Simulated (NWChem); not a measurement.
Molecule: BAsH6; SMILES of its parts B.[AsH3]

```xyz
8

B      0.0000     0.0000    -1.7093
H      0.0000     1.1892    -1.9771
H      1.0298    -0.5946    -1.9771
H     -1.0298    -0.5946    -1.9771
As     0.0000     0.0000     0.3415
H      1.1482     0.6580     1.0690
H     -0.0043    -1.3234     1.0690
H     -1.1440     0.6654     1.0690
```
Atoms are numbered in this order, from 1.

Results from NWChem. All runs use the structure optimised with PBE0/def2-SVP.

**Question.** What does the run give for MPW1K/def2-SVP? Quantities: highest occupied level (eV); orbital gap (eV); dipole (D).

**Answer.** 
| Property | Result |
|---|---|
| highest occupied level (eV) | -9.55 |
| orbital gap (eV) | 10.64 |
| dipole (D) | 4.14 |
